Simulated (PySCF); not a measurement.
# Ionisation energy of Po⁺ by level of theory

Po⁺ [Xe] 4f14 5d10 6s2 6p3 (4S) → Po²⁺ [Xe] 4f14 5d10 6s2 6p2 (3P), as a difference of total energies. Computed with PySCF 2.14 in x2c-TZVPPall with one added diffuse shell each of s, p, d, f type (12s8p7d4f, 99 functions), with scalar relativity by spin-free X2C-1e. Correlated levels: valence: [Xe] 4f14 5d10 frozen; valence and next inner shell: [Kr] 4d10 4f14 frozen. The calculations carry no spin-orbit coupling.

```json
{"method": "UHF", "ionisation energy (eV)": "17.513"}
{"method": "LDA", "ionisation energy (eV)": "18.089"}
{"method": "PBE", "ionisation energy (eV)": "17.880"}
{"method": "PBE0", "ionisation energy (eV)": "17.984"}
{"method": "r2SCAN", "ionisation energy (eV)": "18.105"}
{"method": "PW91", "ionisation energy (eV)": "17.951"}
{"method": "BLYP", "ionisation energy (eV)": "17.647"}
{"method": "B97-3", "ionisation energy (eV)": "17.712"}
{"method": "MP2 (valence)", "ionisation energy (eV)": "17.859"}
{"method": "SCS-MP2 (valence)", "ionisation energy (eV)": "17.751"}
{"method": "MP2 (valence and next inner shell)", "ionisation energy (eV)": "18.063"}
{"method": "SCS-MP2 (valence and next inner shell)", "ionisation energy (eV)": "17.880"}
```

Problem. How much does correlation contribute at MP2 (valence and next inner shell)?

Solution. 18.063 − (17.513) = 0.550 eV, measured against UHF.

Spin-orbit coupling is strong in these open shells (close to jj coupling). The scalar numbers leave it out and a first-order estimate fails, so it can dominate the gap to the real levels.

Errors of the correlated levels include the incompleteness of this basis and the frozen core.

For comparison: 19.3 ± 1.7 eV (semi-empirical (NIST evaluation); NIST Atomic Spectra Database, ionization energies).
